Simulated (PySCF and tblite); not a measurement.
Values are calculated unless marked as measured or tabulated.
Stationary points of C₈H₇Cl at PBE0-D3(BJ)/def2-SVP, in Å:

Structure A

```
 1 Cl   -1.130   -3.147    0.619
 2 C    -0.916   -1.456    0.368
 3 C    -0.937   -0.823   -0.818
 4 C    -0.460    0.606   -0.625
 5 C     1.032    0.439   -0.859
 6 C     1.666    0.191    0.301
 7 C     0.736    0.303    1.437
 8 C    -0.588   -0.553    1.480
 9 C    -0.559    0.825    0.904
10 H    -1.062   -1.303   -1.789
11 H    -0.963    1.358   -1.251
12 H     1.469    0.346   -1.856
13 H     2.711   -0.106    0.401
14 H     1.101    0.591    2.426
15 H    -0.972   -0.764    2.479
16 H    -1.101    1.669    1.339
```

Structure B

```
 1 Cl   -1.094   -3.038    0.267
 2 C    -0.944   -1.328    0.101
 3 C    -0.762   -0.680   -1.115
 4 C    -0.496    0.769   -0.875
 5 C     0.926    0.411   -1.158
 6 C     1.660    0.336    0.021
 7 C     0.851    0.637    1.112
 8 C    -0.838   -0.452    1.175
 9 C    -0.548    0.923    0.671
10 H    -0.848   -1.140   -2.098
11 H    -1.006    1.522   -1.490
12 H     1.317    0.276   -2.166
13 H     2.691   -0.012    0.090
14 H     1.174    0.707    2.151
15 H    -0.991   -0.710    2.221
16 H    -1.092    1.779    1.091
```

Geometries: PBE0-D3(BJ)/def2-SVP; energies: BHandHLYP/pcSseg-1 + D3(BJ); zero-point and thermal terms from GFN2-xTB harmonic modes (soft modes blended into free rotors).

Which structure is a saddle point, and along which motion?

B: one imaginary mode (404i cm⁻¹ at GFN2-xTB, mostly on C7, C5, C8), along the Cope rearrangement (breaking C8–C7, making C3–C5).

Give their symmetry and energies above the lowest.

A C1, 0.0 kcal/mol; B Cs, 11.6 kcal/mol.

Timing: the calculation behind this (16 atoms in its input) needed 4.3 min on one thread of Arm Neoverse V1, with a peak memory of 0.93 GiB. The host was shared with other jobs, which can slow a run.
